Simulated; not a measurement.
Values are calculated unless marked as measured or tabulated.
Mg, 12 electrons, occupied as [Ne] 3s2.

Level of theory: non-relativistic Kohn-Sham, r2SCAN, spin-polarised, spherical densities, point nucleus; meta-GGA in the generalised Kohn-Sham scheme (a radial shooting solver on a logarithmic mesh with Libxc functionals).

Energy parts (eV):
| part | energy |
|---|---|
| total | -5443.483 |
| kinetic | 5433.871 |
| electron-nucleus | -13038.695 |
| Hartree | 2607.886 |
| exchange-correlation | -446.544 |

Orbitals (lengths in bohr, moments of r in powers of bohr; <r^-3> diverges for s and p1/2):
| orbital | occ. | eigenvalue (eV) | <r^-3> |
|---|---|---|---|
| 1s | 2 | -1266.445 | - |
| 2s | 2 | -82.7135 | - |
| 2p | 6 | -48.1710 | 25.39 |
| 3s | 2 | -4.8112 | - |
| 3p | 0 | -1.1730 | 0.6574 |

The highest occupied level is 3s at -4.811 eV. The electron density at the nucleus is 1095 e/bohr^3. Virial ratio -V/T = 2.00177. Summed over all electrons, <r^2> = 28.50 bohr^2, which gives a Langevin (diamagnetic) susceptibility term of -22.6 x 10^-6 cm^3/mol. The density falls to 0.001 e/bohr^3 at r = 4.55 bohr. For comparison, the ionisation energy in NIST's Atomic Spectra Database is 7.646 eV (measured). In exact Kohn-Sham theory the highest level is minus the ionisation energy, but local and semilocal functionals leave it too shallow, through self-interaction and a potential that decays too fast; potentials with the right tail come closer.

Timing: the run behind this took 0.11 s (wall time) on one thread (processor not recorded).
